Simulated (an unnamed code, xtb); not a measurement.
One start, two levels: C2H6Ge2 (intended: SMILES [GeH3][GeH]1[CH]=[CH]1), H7 moved onto C4.

```xyz
10

Ge    -0.1203     1.3312    -1.6485
Ge    -0.9922    -0.0353     0.1117
C     -0.1714    -1.6405     0.3192
C      0.4021    -0.5821     1.1367
H      0.7422     0.4584    -2.5956
H      0.7565     2.4551    -1.0398
H      0.3979     0.4640     0.7367
H     -2.0413     0.5256     1.1053
H     -0.1324    -2.6808     0.0159
H      1.1590    -0.2959     1.8584
```
Charge 0, spin multiplicity 1.

With GFN2-xTB as run in xtb 6.7.1 the first stationary point (minimum) lies 5.72 eV below the start; it rearranges (lost Ge1–H7, Ge2–C4; formed C4–H7), SMILES C=[CH][GeH]=[GeH2]; point group C1.

What does PBE0/def2-TZVP, restricted (unnamed code) give from the same start?

A different structure: the first stationary point (minimum) lies 5.39 eV below the start; it rearranges (lost Ge1–H7, Ge2–C4; formed Ge2–H6, C4–H7); point group C1.
Bond lengths (Å): Ge1–Ge2 2.376, Ge1–H5 1.596, Ge1–H6 1.837, Ge2–C3 1.945, Ge2–H6 1.758, Ge2–H8 1.550, C3–C4 1.328, C3–H9 1.088, C4–H7 1.087, C4–H10 1.087; angles (°): Ge2–Ge1–H5 85.8, Ge2–Ge1–H6 47.2, H5–Ge1–H6 85.8, Ge1–Ge2–C3 129.8, Ge1–Ge2–H6 50.1, Ge1–Ge2–H8 120.3, C3–Ge2–H6 109.3, C3–Ge2–H8 107.2, H6–Ge2–H8 99.7, Ge2–C3–C4 122.0, Ge2–C3–H9 118.2, C4–C3–H9 119.8, C3–C4–H7 121.6, C3–C4–H10 121.9 (the first ones only). PBE0: The intended structure (SMILES [GeH3][GeH]1[CH]=[CH]1) lies 0.50 eV higher at this level. Bonds are judged by distance (1.2 times the sum of covalent radii, 1.32 for bridging hydrogen, 1.5 where pieces are held stiffly; atoms across a flat four-ring of two O, N, S or halogen bridges, and doubly bridged s-block atoms, are not joined).
